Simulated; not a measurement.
Ionisation ladder of cobalt, from Co22+ to Co26+. Each ion is in the ground configuration listed by NIST, and IE = E(next ion) - E(this ion), with E = 0 for the bare nucleus. Method: scalar-relativistic Kohn-Sham, LDA (Slater exchange, VWN5 correlation), spin-polarised, spherical densities, finite nucleus; open shells are filled with parallel spins first; Fermi nuclear charge, rms radius 3.7875 fm; computed with a radial shooting solver on a logarithmic mesh with Libxc functionals.

species,configuration,E (hartree),"IE, Delta-SCF (eV)","IE, NIST (eV)",kind,error (eV)
Co22+,[He] 2s2 2p1,-947.85973,1949.6,1961,semi-emp.,-11.2
Co23+,[He] 2s2,-876.21169,2113.1,2119,semi-emp.,-6.3
Co24+,[He] 2s1,-798.55799,2217.2,2218.9,theory,-1.7
Co25+,[He],-717.07754,9527.2,9544.2,theory,-16.9
Co26+,1s1,-366.95766,9985.4,10012.1,theory,-26.7

Reference values: NIST Atomic Spectra Database (exp. = measured, semi-emp. = semi-empirical, theory = theoretical value adopted there). Errors are taken from the NIST values before rounding. The ionisation energy per charge of the ion left behind rises most, in proportion, at Co25+ ([He]), from 88.688 to 366.43 eV. Open shells are spherical and high-spin; term and fine-structure splittings are not resolved.

Time and hardware: 5 timed runs behind this took 0.02 to 0.05 s of wall time each (median 0.04 s), on one thread (processor not recorded).
